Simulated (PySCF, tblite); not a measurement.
Isomers of C9H10FN, one GFN2-xTB conformer each. Single-point energies are computed at PBE0/pcSseg-1 (PySCF, gas phase, no added dispersion term), electronic only.

Question: Rank them by PBE0/pcSseg-1 energy, lowest first (kJ/mol).
A. `[CH2:1]=[CH:2][C@H:3]1[CH2:4][C@@H:5]2[C@H:6]([CH2:7]1)[C@:8]2([F:9])[C:10]#[N:11]` with C1–C2–C3–C4 120°, C2–C3–C4–C5 142°, C3–C4–C5–C6 -12°, C4–C5–C6–C7 0°, C5–C6–C7–C3 12°
B. `[N:1]#[C:2][C@@H:3]1/[CH:4]=[CH:5]\[CH2:6][C@@H:7]([F:8])/[CH:9]=[CH:10]\[CH2:11]1` with C2–C3–C4–C5 -75°, C4–C5–C6–C7 -87°, C5–C6–C7–F8 -90°, C6–C7–C9–C10 49°
C. `N#CC1=C[C@H]2CC[C@]1(F)CC2`

Answer: C (0.0), B (134.6), A (148.9).

As drawn, the highest has a three-membered ring, which the lowest lacks. GFN2-xTB itself gives, in the same order: 0.0, 151.2, 145.5. Both levels put the same isomer lowest; measured from each level's own lowest isomer, the values differ by up to 16.6 kJ/mol (N#C[C@@H]1/C=C\C[C@@H](F)/C=C\C1: 151.2 against 134.6).

Which frontier levels, dipoles and rotational constants go with these structures?

```tsv
SMILES	HOMO (eV, PBE0/pcSseg-1)	LUMO (eV)	dipole (D)	A, B, C (MHz)
N#CC1=C[C@H]2CC[C@]1(F)CC2	-7.82	-1.40	6.09	1826, 1044, 899.5
N#C[C@@H]1/C=C\C[C@@H](F)/C=C\C1	-7.62	-0.54	3.24	2017, 808.3, 708.8
C=C[C@H]1C[C@@H]2[C@H](C1)[C@]2(F)C#N	-7.67	-0.31	4.04	2146, 785.7, 679.5
```

What happens when harmonic zero-point energies from GFN2-xTB frequencies are added?

```tsv
SMILES	ZPE (kJ/mol)	electronic (kJ/mol)	with ZPE (kJ/mol)
N#CC1=C[C@H]2CC[C@]1(F)CC2	445.8	0.0	0.0
N#C[C@@H]1/C=C\C[C@@H](F)/C=C\C1	437.8	134.6	126.6
C=C[C@H]1C[C@@H]2[C@H](C1)[C@]2(F)C#N	436.8	148.9	139.9
```

The zero-point energies span 9.0 kJ/mol. The order is unchanged.

Wall-clock times with 21 atoms in the input: PBE0/pcSseg-1 NMR shielding in PySCF (3 runs), 54 to 76 s each. They ran on one thread of Arm Neoverse V1 or Intel Xeon Platinum 8375C. Each time covers all that its run computed. The hosts were shared with other jobs, which can slow a run.
